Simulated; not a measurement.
The gold ion Au50+, 29 electrons, occupied as [Ar] 3d9.75 4s1 4f0.25 (fractional occupations, a model configuration).

Method: Dirac Kohn-Sham, OLYP, spin-unpolarised, spherical densities, finite nucleus; open shells fill j = l - 1/2 first; Fermi nuclear charge, rms radius 5.4371 fm; computed with a radial shooting solver on a logarithmic mesh with Libxc functionals.

Energy parts (eV):
part                       energy
total                  -467038.57
kinetic                 542283.40
electron-nucleus      -1085723.02
Hartree                  83620.67
exchange-correlation     -7219.62

Orbitals (lengths in bohr, moments of r in powers of bohr):
| orbital | occ. | eigenvalue (eV) | <r> |
|---|---|---|---|
| 1s1/2 | 2 | -83369.77 | 0.01687 |
| 2s1/2 | 2 | -16926.69 | 0.07031 |
| 2p1/2 | 2 | -16362.48 | 0.05783 |
| 2p3/2 | 4 | -14517.56 | 0.06632 |
| 3s1/2 | 2 | -5916.068 | 0.1795 |
| 3p1/2 | 2 | -5668.616 | 0.1695 |
| 3p3/2 | 4 | -5240.943 | 0.1839 |
| 3d3/2 | 4 | -4842.139 | 0.1594 |
| 3d5/2 | 5.75 | -4748.334 | 0.1638 |
| 4s1/2 | 1 | -2918.976 | 0.3546 |
| 4f5/2 | 0.25 | -2289.270 | 0.3249 |
| 4f7/2 | 0 | -2279.099 | 0.3274 |

The highest occupied level is 4f5/2 at -2289.3 eV. The electron density at the nucleus is 2.14e+06 e/bohr^3.

The calculation behind this took 0.11 s of wall time on one thread (processor not recorded).
